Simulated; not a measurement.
No I, configuration [Hg] 5f14 6p5 7s2 7p1 (not the ground configuration). Calculated with a radial shooting solver on a logarithmic mesh with Libxc functionals: Dirac Kohn-Sham, PBE, spin-unpolarised, spherical densities, finite nucleus; open shells are shared between the two j in proportion to 2j + 1; Fermi nuclear charge, rms radius 5.9 fm (estimated from 0.836 A^(1/3) + 0.57 fm).

Normalised radial functions P(r) = r R(r) (large component), r in bohr:

```
   r/bohr * 6p3/2, o 5f7/2, + 7p3/2 (the largest magnitude, 1.05, reaches the edge; | marks zero, & curves that meet)
 0.001141                             &
 0.001338                             &
 0.001583                             &
 0.001873                             &
 0.002216                             &
 0.002621                             &
   0.0031                             &
 0.003668                             &
 0.004339                             &*
 0.005132                             &*
 0.006071                             &*
 0.007124                             &*
 0.008428                             & *
  0.00997                             & *
  0.01179                             o+*
  0.01395                             o+ *
   0.0165                             o+ *
  0.01952                             o+  *
  0.02309                             o+  *
  0.02732                             o+  *
  0.03232                             o+  *
  0.03823                             |& *
  0.04486                             |&*
  0.05307                             & o
  0.06277                           * + o
  0.07426                         *  +|   o
  0.08784                       *    +|    o
   0.1039                       *    +|      o
   0.1229                         *  +|         o
   0.1454                            *+           o
    0.172                             |+ *          o
   0.2035                             | +    *      o
   0.2388                             | +     *    o
   0.2825                             | +   *  o
   0.3341                             +* o
   0.3953                       * o  +|
   0.4676                o *       +  |
   0.5531         o       *        +  |
   0.6543    o                *     + |
    0.774  o                          +*
   0.9156   o                         |  +       *
    1.083      o                      |    +             *
    1.281          o                  |    +                 *
    1.503              o              |   +                  *
    1.779                  o          | +                  *
    2.104                     o      +|               *
    2.489                        &    |          *
    2.944                     +    o  |     *
    3.483                   +       o |  *
     4.12                 +          o|*
    4.873                 +           o*
    5.765                  +          &
    6.819                    +        &
    8.003                      +      &
    9.467                        +    &
     11.2                          +  &
    13.25                            +&
    15.67                            +&
    18.54                             &
```

6p3/2: eigenvalue -27.424 eV, 4 radial nodes at r = 0.0547, 0.153, 0.345, 0.763 bohr, <r> = 1.62 bohr, 90 % of the charge inside 2.35 bohr. 5f7/2: eigenvalue -10.631 eV, 1 radial node at r = 0.360 bohr, <r> = 1.06 bohr, 90 % of the charge inside 1.70 bohr. 7p3/2: eigenvalue -1.666 eV, 5 radial nodes at r = 0.0547, 0.153, 0.343, 0.750, 1.98 bohr, <r> = 5.56 bohr, 90 % of the charge inside 8.40 bohr.

Time and hardware: the run behind this needed 0.26 s on one thread (processor not recorded).
